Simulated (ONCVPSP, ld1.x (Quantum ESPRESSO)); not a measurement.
**Hardness and transferability of assorted potentials**

Generated with ld1.x 7.5 (TM, RRKJ, ultrasoft, PAW), atompaw 4.2 or ONCVPSP 4.0.1. The cutoff is in Ry: for ld1.x and atompaw files where the sum of valence levels is converged to 10 mRy in a Bessel basis, for ONCV files where the hardest occupied wave has 1 mHa per electron of residual kinetic energy. The error is the largest all-electron minus pseudo excitation energy over each file’s own test configurations (ionisations up to +4, promotions, holes and added fractions of an electron), all of which were solved. The labels leave out finer settings (local radius, basis sizes, second energies), which also bear on the numbers. Spin-polarised tests are not counted. The rows are a selection from randomly drawn settings: files with unsolved tests, undetermined cutoffs or missed reference levels are left out.

A true bound ghost makes a file unfit for plane-wave use even where its test errors are small: the radial tests pick states by their node count and pass the ghost by.

| element | potential | cutoff (Ry) | largest error (meV) | bound ghosts |
| --- | --- | --- | --- | --- |
| Sb | TM, PBE, fully relativistic, rc 1.95/1.95/1.65 (spd), local d, core correction yes, reference 5s2 5p2.5 | 30 | -442 | s, p3/2, p1/2 |
| Sm | ONCV, PBE, scalar-relativistic, rc 2.05/2.40/2.65 (spd), local smoothed, core correction yes, reference 5s2 5p6 5d1 6s2, qcut 6.6/6.2/4, projectors 2/2/2 | 29 | -33 | none |
| At | TM semilocal, revPBE, scalar-relativistic, rc 1.50/2.20/2.10 (spd), local p, core correction yes, reference 6s2 6p3 | 60 | -139 | none |
| Ac | ONCV, LDA (Perdew-Wang 92), fully relativistic, rc 2.60/2.20/4.00/4.15 (spdf), local smoothed, core correction yes, reference 6s2 6p6 6d1 7s1, qcut 5.4/4/3.6/2.6, projectors 2/3/2/1 | 20 | +3.9 | none |
| Th | ONCV, PBEsol, fully relativistic, rc 2.90/2.20/1.60/2.75 (spdf), local smoothed, core correction yes, reference 5d10 6s2 6p6 6d2 7s1.75, qcut 5.1/4/9.1/4.3, projectors 3/2/3/2 | 68 | -4.8 | s, f7/2, f5/2 |
| Am | ONCV, PBE, scalar-relativistic, rc 2.00/1.70/1.75 (spd), local smoothed, core correction no, reference 6s2 6p6 7s2, qcut 4.9/4.2/5.5, projectors 2/3/3 | 85 | -70 | p, d |

(1) Fill in the row for La: ONCV, revPBE, scalar-relativistic, rc 2.90/1.95/2.70/2.60 (spdf), local smoothed, core correction no, reference 5s2 5p6 5d1 6s1, qcut 3.8/4.1/3/3.8, projectors 2/2/3/3.

(2) Fill in the row for Ge: ONCV, PBEsol, scalar-relativistic, rc 1.50/2.25/1.25 (spd), local smoothed, core correction yes, reference 3d10 4s2 4p1.5, qcut 4.1/3.2/11.9, projectors 2/2/2.

(3) Fill in the row for C: ONCV, BLYP, fully relativistic, rc 1.15/2.80 (sp), local smoothed, core correction no, reference 2s2 2p1, qcut 6/6, projectors 2/2.

Results:

(1) cutoff 35 Ry, largest error -297 meV, bound ghosts: none.

(2) cutoff 119 Ry, largest error -8.5 meV, bound ghosts: s.

(3) cutoff 40 Ry, largest error +922 meV, bound ghosts: none.

Run times: 9 timed runs behind this needed 2.7 to 11 s of wall time each (median 5.4 s), on one thread (processor not recorded).
